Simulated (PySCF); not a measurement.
Species: (OMe)2Al-S-SiH3, C2H9AlO2SSi.
Geometry (PBE0-D3(BJ)/def2-SVP, Å), atoms numbered from 1 in this order:
```
atom  x, y, z in Å
Al1    0.2381   -0.1719    0.3635
O2     1.0460   -1.6112    0.6881
C3     2.1244   -2.1146    1.4026
O4    -0.9550   -0.0539   -0.8172
C5    -1.6589   -0.7934   -1.7579
S6     0.6555    1.6791    1.4148
Si7   -0.5913    2.9590    0.2054
H8     1.7849   -2.8313    2.1715
H9     2.8151   -2.6543    0.7305
H10    2.7055   -1.3264    1.9157
H11   -1.3105   -1.8397   -1.8251
H12   -2.7349   -0.8121   -1.5106
H13   -1.5579   -0.3391   -2.7588
H14   -0.2148    2.9003   -1.2363
H15   -0.3426    4.3394    0.7159
H16   -2.0378    2.6362    0.3644
```

Theory: PySCF 2.14.0, PBE0-D3(BJ)/def2-SVP geometry optimisation, gas phase.

Masses are those of the commonest isotopes; rigid-rotor values at the optimised geometry. The values belong to one conformer.

Q: Give the principal moments of inertia and the rotational constants in MHz.

A: Ia = 294.68, Ib = 505.25, Ic = 784.96 u·Å²; 505379 MHz·u·Å²/I gives A = 1715, B = 1000, C = 643.8 MHz.

Q: Classify the top.

A: An asymmetric top: κ = (2 × 1000 − 1715 − 643.8)/(1715 − 643.8) = -0.33.

Q: What does the inertial defect say?

A: Not planar: Δ = Ic − Ia − Ib = -14.98 u·Å². For a rigid frame Δ = −2 Σ m c², so Σ m c² = 7.49 u·Å² lies off the ab plane: 6.33 from hydrogen and 1.15 from heavier atoms. The atom farthest from that plane is 1.36 Å away.

Q: Give the other two planar moments, Paa and Pbb, and the rms extents of the mass along the axes.

A: Paa = Σ m a² = (Ib + Ic − Ia)/2 = 497.77 and Pbb = Σ m b² = (Ia + Ic − Ib)/2 = 287.20 u·Å². With the mass M = 151.99 u, the rms extents √(P/M) along a, b and c are 1.81, 1.37, 0.22 Å.

Q: Which types of transition are allowed, and where do some lines up to J = 2 fall?

A: The dipole components are |μa| = 1.27 D, |μb| = 1.13 D, |μc| = 0.21 D. Intensities carry the squares of the components, which stand as 1.00 : 0.79 : 0.03 (a : b : c). Some lines, for components of 0.1 D or more:

```csv
type,branch,"J(Ka,Kc)",MHz,lower level (cm⁻¹)
a,Q,"1(1,0) ← 1(1,1)",356,0.079
c,Q,"2(1,2) ← 2(0,2)",462,0.161
a,Q,"2(1,1) ← 2(1,2)",1069,0.176
b,Q,"1(1,0) ← 1(0,1)",1071,0.055
b,Q,"2(1,1) ← 2(0,2)",1531,0.161
a,R,"1(0,1) ← 0(0,0)",1644,0.000
c,Q,"2(2,1) ← 2(1,1)",2144,0.212
b,Q,"2(2,0) ← 2(1,1)",2248,0.212
b,R,"1(1,1) ← 0(0,0)",2359,0.000
b,R,"2(0,2) ← 1(1,1)",2470,0.079
a,R,"2(1,2) ← 1(1,1)",2932,0.079
a,R,"2(0,2) ← 1(0,1)",3184,0.055
b,Q,"2(2,1) ← 2(1,2)",3213,0.176
a,R,"2(1,1) ← 1(1,0)",3645,0.091
c,R,"2(1,1) ← 1(0,1)",4716,0.055
c,R,"2(2,0) ← 1(1,0)",5892,0.091
c,R,"2(2,1) ← 1(1,1)",6145,0.079
b,R,"2(2,0) ← 1(1,1)",6249,0.079
```

Q: Estimate the classical rotational partition function at 10 K, 100 K and 500 K.

A: Point group C1, symmetry number σ = 1; q = (√π/σ)·√((kT/h)³/(ABC)), k/h = 20836.6 MHz/K: 5070 at 10 K, 160000 at 100 K, 1790000 at 500 K.

No frequency check. Constants of a rigid frame at the computed geometry: no zero-point averaging, no centrifugal distortion. A rigid rotor knows nothing of internal rotation, which can split or shift real lines. Quadrupole hyperfine structure (27Al) is left out.

Hardware: one thread, Arm Neoverse V1 (aarch64), shared host. Cost: 3.5 min of wall time, 0.59 GiB resident at most. That covers the optimisation of the geometry.
